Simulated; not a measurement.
Program: an electronic-structure code.

Input file:

```yaml
crystal:
  periodic: [false, false, false]
  atoms:
    - { symbol: B, position_ang: [1.748449, -0.22827, -0.667931] }
    - { symbol: C, position_ang: [0.563655, -0.358773, 0.296954] }
    - { symbol: C, position_ang: [-0.681147, 0.156098, 0.125996] }
    - { symbol: Cl, position_ang: [-1.154, 1.082743, -1.263718] }
    - { symbol: Te, position_ang: [-2.198625, -0.145659, 1.595404] }
    - { symbol: H, position_ang: [1.647243, 0.375563, -1.704438] }
    - { symbol: H, position_ang: [2.802405, -0.741938, -0.380417] }
    - { symbol: H, position_ang: [0.696295, -0.918156, 1.233011] }
    - { symbol: H, position_ang: [-3.335774, 0.73199, 0.74794] }
basis:
  gaussian: { orbitals: def2-SVP }
hamiltonian:
  xc: b3lyp
  dispersion: d4
neb:
  order_check: false
  images: 0
  f_tol: 0.05
  max_iterations: 8
  initial_path: idpp
  spring: 0.5
  final_atoms:
    - { symbol: B, position_ang: [1.74781558, -0.22738609, -0.66769304] }
    - { symbol: C, position_ang: [0.56396919, -0.35821116, 0.29795386] }
    - { symbol: C, position_ang: [-0.68157789, 0.15372394, 0.12519601] }
    - { symbol: Cl, position_ang: [-1.15441996, 1.07763319, -1.26630642] }
    - { symbol: Te, position_ang: [-2.20081204, -0.15180709, 1.59184381] }
    - { symbol: H, position_ang: [2.80287233, -0.73768905, -0.37876566] }
    - { symbol: H, position_ang: [1.64527751, 0.37306697, -1.70585752] }
    - { symbol: H, position_ang: [0.69834227, -0.91479703, 1.23531122] }
    - { symbol: H, position_ang: [-3.33296599, 0.73906432, 0.75111874] }
```

Launched with:

```bash
$ dft run input.yaml --threads 2 --pin off --max-ram 3072MiB --backend cpu --events-out ev --progress --plain --runs-dir out
```

Q: What happens when this is run?

A: The program refused the input.

```
Error: invalid value for `neb.images`: must be ≥ 1; got 0
```

Cost: the B3LYP-D4/def2-SVP path search behind this (9 atoms in its input) lasted 0.03 s of wall time on 2 threads of Arm Neoverse V1. The host was shared, and the program was a development build.
